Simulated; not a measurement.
Kinetic energies: the exact non-interacting value of the Kohn-Sham orbitals and orbital-free approximations, in hartree. Species: Ce28+ [Ar] 3d10 4s2; Bi3+ [Hg]; Ar [Ar]; Rb4+ [Ar] 3d10 4s2 4p3; Yb2+ [Xe] 4f14. All-electron calculation, non-relativistic Kohn-Sham, LDA (Slater exchange, Perdew-Wang correlation), spin-polarised, spherical densities, point nucleus. Program: a radial shooting solver on a logarithmic mesh with Libxc functionals. Every spin shell is full or empty, so the densities are truly spherical. Functionals are evaluated on that one density, not self-consistently.

functional,Ce28+,Bi3+,Ar,Rb4+,Yb2+
exact,8167.25,20082.3,524.967,2929.53,13382.2
Thomas-Fermi,7742.1,19168,487.88,2758.6,12727
von Weizsacker,3419.2,7017.9,306.08,1347.3,4959.0
TF + vW,11161,26185,793.96,4105.9,17687
LC94,8181.8,20088,525.68,2930.5,13375
APBEK,8185.9,20092,526.33,2932.7,13379
Perdew 92,8122.7,19949,521.96,2908.6,13280
Thakkar,8129.5,19925,524.33,2915.0,13274
Pearson,8097.7,19917,517.44,2898.3,13255
LKT,9764.8,23232,677.16,3562.1,15614
PG1,9428.3,22537,647.57,3429.2,15122
Ernzerhof,8146.8,19989,524.83,2918.3,13309

Cost: 5 timed runs behind this needed 0.2 to 0.42 s of wall time each (median 0.25 s), on one thread (processor not recorded).
